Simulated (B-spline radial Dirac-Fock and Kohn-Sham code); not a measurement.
## Magnetic form factor of the 5d shell of Db²⁹⁺

System: the Db²⁹⁺ ion, [Xe] 4f14 5d8 (predicted ground configuration).

Calculated with a radial B-spline solver, using configuration-average Dirac-Fock orbitals. ⟨j_K⟩ is the integral of the 5d radial density with the spherical Bessel function j_K(4πsr), s = sin θ/λ.

```
s (Å⁻¹)     ⟨j0⟩    ⟨j2⟩    ⟨j4⟩
      0   1.0000  0.0000  0.0000
   0.09   0.9756  0.0097  0.0000
   0.11   0.9637  0.0144  0.0001
   0.13   0.9496  0.0200  0.0001
   0.15   0.9334  0.0263  0.0002
   0.18   0.9053  0.0372  0.0005
   0.21   0.8730  0.0496  0.0009
   0.25   0.8241  0.0679  0.0018
   0.29   0.7696  0.0879  0.0031
   0.34   0.6954  0.1141  0.0055
    0.4   0.6008  0.1456  0.0100
   0.48   0.4718  0.1844  0.0187
   0.56   0.3481  0.2155  0.0307
   0.66   0.2120  0.2390  0.0497
   0.78   0.0875  0.2418  0.0759
   0.92   0.0014  0.2137  0.1054
   1.09  -0.0304  0.1514  0.1298
   1.28  -0.0103  0.0763  0.1340
   1.51   0.0324  0.0128  0.1089
```

Radial moments of the shell: ⟨r²⟩ = 0.4131, ⟨r⁴⟩ = 0.2377, ⟨r⁶⟩ = 0.1745 in powers of bohr.
